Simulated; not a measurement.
System: Ga2, net charge 0, triplet state. 
Structure (B3LYP-D3(BJ)/def2-TZVP minimum search):
```xyz
2

Ga     0.0000     0.0000    -1.3696
Ga     0.0000     0.0000     1.3696
```
Charge 0, spin multiplicity 3.

Basis-set convergence of Hartree-Fock and MP2 correlation energies (hartree) with the program. Frozen core in correlated methods unless marked; unrestricted references for open shells; no spin-orbit coupling. The frozen core is the preceding noble-gas configuration, with the filled d and f shells of earlier blocks. No relativistic terms.

```
basis       functions        E(HF)  E(corr, MP2)
----------  ---------  -----------  ------------
def2-SVP           64  -3845.97484      -0.07413
def2-TZVPP         96  -3846.47432      -0.08560
def2-QZVPP        178          [?]           [?]
```

Problem. Fill in the missing entries.

Solution. 
- def2-QZVPP, E(HF): -3846.55420
- def2-QZVPP, E(corr, MP2): -0.09072
